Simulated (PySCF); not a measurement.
Someone meant to run CASSCF(9,7)/STO-3G (PySCF) on C2H3O2 (SMILES CC([O])=O), doublet, geometry from GFN2-xTB.

Input for PySCF:
```python
from pyscf import gto, scf, mcscf
import numpy

mol = gto.Mole()
mol.atom = '''
    C    -0.24174372    0.21438932    0.00455158
    O     0.23038029    1.31548410    0.01249130
    O    -1.27974546   -0.38217417    0.00729602
    C     1.02387385   -0.90543389   -0.01924901
    H     1.94922038   -0.34541071   -0.02138327
    H     0.88457216   -1.49737251    0.87617804
    H     0.86834805   -1.47742881   -0.92490868
'''
mol.basis = 'sto-3g'
mol.spin = 1
mol.verbose = 3
mol.build()

mf = scf.ROHF(mol)
mf.kernel()
mc = mcscf.CASSCF(mf, 9, 7)
mc.fix_spin_(ss=0.75)
mc.kernel()
occ = numpy.linalg.eigvalsh(mc.fcisolver.make_rdm1(mc.ci, mc.ncas, mc.nelecas))[::-1]
ss = mc.fcisolver.spin_square(mc.ci, mc.ncas, mc.nelecas)[0]
print('natural occupations', occ.round(4), ' <S^2>', round(ss, 4))
```

It wrote (shortened):

```
converged SCF energy = -224.093490440548
CASSCF energy = -224.230583132983
CASCI E = -224.230583132983  E(CI) = -12.9807080060968  S^2 = 0.7500000
natural occupations [1.9771e+00 1.9606e+00 1.9146e+00 1.0013e+00 8.5100e-02 3.7100e-02
 2.1700e-02 2.2000e-03 2.0000e-04]  <S^2> 0.75
```

### Question
Diagnose this run.

### Answer
The numbers of orbitals and electrons are swapped; PySCF takes orbitals first. The run ends without an error, but with the wrong result: -224.23058 Eh against -224.22766 Eh for the correct input (-1.83 kcal/mol). Mend: CASSCF(mf, 7, 9).
```diff
 mf.kernel()
-mc = mcscf.CASSCF(mf, 9, 7)
+mc = mcscf.CASSCF(mf, 7, 9)
 mc.fix_spin_(ss=0.75)
```
